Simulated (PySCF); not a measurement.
An unknown gives this computed stick spectrum. The calculation used TDDFT CAM-B3LYP/def2-SVPD, vertical, gas phase, core orbitals frozen in the response in PySCF 2.14.0, density-fitted response routines. Geometries: GFN2-xTB, one conformer each.

| state | E (eV) | λ (nm) | f |
| --- | --- | --- | --- |
| S1 | 5.72 | 216.7 | 0.0007 |
| S2 | 6.07 | 204.2 | 0.035 |
| S3 | 6.25 | 198.2 | 0.044 |
| S4 | 6.36 | 195.0 | 0.066 |
| S5 | 6.38 | 194.4 | 0.085 |
| S6 | 6.86 | 180.7 | 0.012 |
| S7 | 6.97 | 177.9 | 0.0097 |
| S8 | 7.04 | 176.2 | 0.0066 |

Triplets computed (Tamm–Dancoff): 4.00, 5.36, 5.71 eV.

Problem. Which structure fits? All have the formula C5H9ClSSi.
A. `C=C/C=C(/C)S[SiH2]Cl`
B. `C=C/C(C)=C(/Cl)S[SiH3]`
C. `C=C(Cl)[C@@H]1C[C@@H]1S[SiH3]`
D. `C=C/C(C)=C(\Cl)S[SiH3]`

Solution. C. Its S1, at 5.72 eV, is the highest among the candidates; the nearest of the others has S1 at 5.26 eV. S1 is HOMO→LUMO (44%), HOMO→LUMO+2 (11%), HOMO→LUMO+4 (10%). Löwdin shares by element: HOMO sulfur 61%, carbon 7% or more, silicon 7%, chlorine 6% (atoms not listed hold the other 19%); LUMO carbon 44% or more, sulfur 9%, silicon 9% (atoms not listed hold the other 39%). At the same level the other candidates give, for their lowest levels:
- `C=C/C(C)=C(\Cl)S[SiH3]`: 4.84 eV (f 0.505); 4.85 eV (f 0.208); 5.55 eV (f 0.018); 6.05 eV (f 0.007); 6.32 eV (f 0.002); T1 2.84 eV; HOMO -7.30, LUMO -0.09 eV
- `C=C/C=C(/C)S[SiH2]Cl`: 5.26 eV (f 0.254); 5.47 eV (f 0.411); 5.85 eV (f 0.009); 6.05 eV (f 0.013); 6.30 eV (f 0.018); T1 3.08 eV; HOMO -7.88, LUMO -0.08 eV
- `C=C/C(C)=C(/Cl)S[SiH3]`: 4.78 eV (f 0.552); 4.85 eV (f 0.001); 5.60 eV (f 0.017); 5.93 eV (f 0.012); 6.33 eV (f 0.000); T1 2.86 eV; HOMO -7.33, LUMO -0.07 eV

The values belong to the conformer `[CH2:1]=[C:2]([Cl:3])[C@@H:4]1[CH2:5][C@@H:6]1[S:7][SiH3:8]`: C1–C2–C4–C5 23°, C5–C6–S7–Si8 -151°.

Time and hardware: 4 timed runs behind this (TDDFT CAM-B3LYP/def2-SVPD; inputs of 17 atoms) took 2.3 to 2.5 min of wall time each, on one thread of Arm Neoverse N1. The hosts were shared with other jobs.
